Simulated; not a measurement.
Q: Coulomb parameter of the 5f shell of the nobelium ion No3+ in the model configuration [Rn] 5f11.5 7s1.5, as a second difference U = [E(n + 0.5) + E(n - 0.5) - 2 E(n)] / (0.5)^2 with all orbitals relaxed. "Bare": the charge of the atom changes with n. "Screened": the 7s shell takes up the change at fixed total charge, which measures U(5f,5f) + U(7s,7s) - 2 U(5f,7s). Method: scalar-relativistic Kohn-Sham, PBEsol, spin-unpolarised, spherical densities, point nucleus; computed with a radial shooting solver on a logarithmic mesh with Libxc functionals. Estimate both.

A: U(bare) = 17.393 eV, U(screened by 7s) = 5.438 eV, against the Slater integral F0(5f,5f) = 25.590 eV with frozen orbitals.

Run times: 5 timed runs behind this took 0.29 to 0.31 s of wall time each (median 0.3 s), on one thread (processor not recorded).
